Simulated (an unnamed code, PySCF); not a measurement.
Gas-phase reaction (SMILES): C[SiH](C)[SiH2]Cl → C[SiH](C)[SiH]Cl + H atom; the H-Si bond at the site shown breaks (other sites are not compared here).

Geometries: B3LYP-D3(BJ)/def2-TZVP minima from the unnamed code, one conformer each, not searched for the lowest. Correlated levels leave the core frozen unless marked. UHF or UKS for open shells. No spin-orbit coupling. Non-relativistic. CBS(X,Y): correlation extrapolated as X^-3; Hartree-Fock from the larger set. Thermal terms are rigid-rotor harmonic-oscillator values from B3LYP-D3(BJ) frequencies (PySCF) at 298.15 K and 1 atm. 1 Eh = 627.5095 kcal/mol. Atoms have translation alone.

| species | E, CCSD(T)/CBS(cc-pV(T+d)Z,cc-pV(Q+d)Z) (unnamed code) (Eh) | E, wB97X-V/def2-TZVPD (unnamed code) (Eh) | H - E (Eh) |
|---|---|---|---|
| C[SiH](C)[SiH2]Cl | -1119.51418 | -1120.76735 | 0.11155 |
| C[SiH](C)[SiH]Cl | -1118.86571 | -1120.11888 | 0.10231 |
| H atom | -0.49995 | -0.50049 | 0.00236 |

Work out ΔE and ΔH at 298.15 K at the first level, then ΔH at the second.


1. ΔE = [(-1118.86571) + (-0.49995)] - [(-1119.51418)] = 0.14852 Eh = 93.2 kcal/mol at CCSD(T)/CBS(cc-pV(T+d)Z,cc-pV(Q+d)Z).
2. The terms H - E add up to -0.00688 Eh, so ΔH = (0.14852 + (-0.00688))×627.5095 = 88.9 kcal/mol.
3. At wB97X-V/def2-TZVPD the same steps give ΔE = 92.9 and ΔH = 88.5 kcal/mol, a shift of -0.4 from the first level.
4. These values are not checked against measurement here, since the tables used lack a sound gas-phase enthalpy of formation for at least one species.
